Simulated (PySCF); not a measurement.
# Input and output

[NoH3(H2O)]− (singlet). PySCF 2.14.0, RKS r2SCAN, No Stuttgart RSC 1997 with ECP60, H def2-SVP, O def2-SVP; non-relativistic Hamiltonian with scalar-relativistic core potentials where named; density fitting; no spin-orbit coupling. Purpose: level r2SCAN.

```python
mol = gto.M(atom='''
No    -0.24323    -0.27035     0.27035
H      0.33739     1.82176     0.67788
H     -1.00807    -1.71796     1.71796
H      0.33739    -0.67788    -1.82176
O     -1.26726     1.35909    -1.35909
H     -0.65550     1.87248    -0.76775
H     -0.65550     0.76775    -1.87248''',
    basis={'No': 'Stuttgart RSC 1997', 'H': 'def2-SVP', 'O': 'def2-SVP'},
    ecp={'No': 'Stuttgart RSC 1997'},
    charge=-1, spin=0)
mf = dft.RKS(mol, xc='R2SCAN')
mf.grids.atom_grid = (75, 302)  # f atoms: unpruned, at least (60, 302)
mf = mf.density_fit()  # fitting sets: No AutoAux, H def2-universal-JKFIT, O def2-universal-JKFIT
mf.conv_tol = 1e-08; mf.max_cycle = 55
mf.kernel(dm0)  # dm0: converged density of the relaxed state
mf.nuc_grad_method().kernel()
```

Run from Python with OMP_NUM_THREADS=2; the lines above give its settings. Where DIIS fails, smearing, a level shift and second-order steps follow.
It took 16 s on 2 threads of Intel(R) Xeon(R) Platinum 8488C (Sapphire Rapids) (shared host), from an already converged density.

Where do the frontier levels lie, over both spins?

HOMO 0.49 eV, LUMO 1.81 eV. The highest filled level lies above zero, as often for anions with such functionals and bases; it isn't the detachment energy.

What are the Mulliken charges and spins?


| atom | charge (e) | spin (e) |
| --- | --- | --- |
| No1 | 0.581 | 0.000 |
| H2 | -0.552 | 0.000 |
| H3 | -0.457 | 0.000 |
| H4 | -0.552 | 0.000 |
| O5 | -0.339 | 0.000 |
| H6 | 0.160 | 0.000 |
| H7 | 0.160 | 0.000 |

What forces act on the atoms (eV/Å)?


```
No  -0.02  0.12 -0.12
H   -0.02 -0.08 -0.01
H    0.02  0.06 -0.06
H   -0.02  0.01  0.08
O   -0.33 -0.04  0.04
H    0.18  0.09  0.16
H    0.18 -0.16 -0.09
```
Forces carry noise of the integration grid, about 0.01 to 0.03 eV/Å.

The geometry was relaxed with PBE0 (No Stuttgart RSC 1997 with ECP60, H def2-SVP, O def2-SVP).
